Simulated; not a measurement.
Values are calculated unless marked as measured or tabulated.
Polarisability of the einsteinium ion Es2+, [Rn] 5f11, at imaginary frequency. Code: a radial shooting solver on a logarithmic mesh with Libxc functionals. Model: non-relativistic Kohn-Sham, LDA (Slater exchange, VWN5 correlation), spin-polarised, spherical densities, point nucleus; open shells are filled with parallel spins first (spin-orbit coupling, left out, can overturn this in heavy ions); relativity is left out, which matters for an element this heavy. Response by self-consistent Sternheimer equations with the Hartree and adiabatic LDA kernel.

| w (hartree) | alpha1(iw) (bohr^3) |
|---|---|
| 0.00266 | 9.004 |
| 0.0143 | 9.002 |
| 0.0360 | 8.991 |
| 0.0697 | 8.955 |
| 0.118 | 8.865 |
| 0.186 | 8.672 |
| 0.280 | 8.304 |
| 0.413 | 7.668 |
| 0.605 | 6.685 |
| 0.892 | 5.351 |
| 1.35 | 3.827 |
| 2.12 | 2.390 |
| 3.59 | 1.256 |
| 6.94 | 0.4954 |
| 17.5 | 0.1139 |

Static values: alpha1 = 9.004 bohr^3 (1.334 angstrom^3; uncoupled 18.85). C6 = 71.03, triple-dipole C9 = 445.9 atomic units. One-pole (London) frequency 4 C6 / (3 alpha1^2) = 1.168 hartree, against 0.926 for minus the highest occupied eigenvalue. The dipole shielding factor is 0.980, as the force sum rule N/Z = 0.980 demands.

The calculation behind this took 2.1 s of wall time on one thread (processor not recorded).
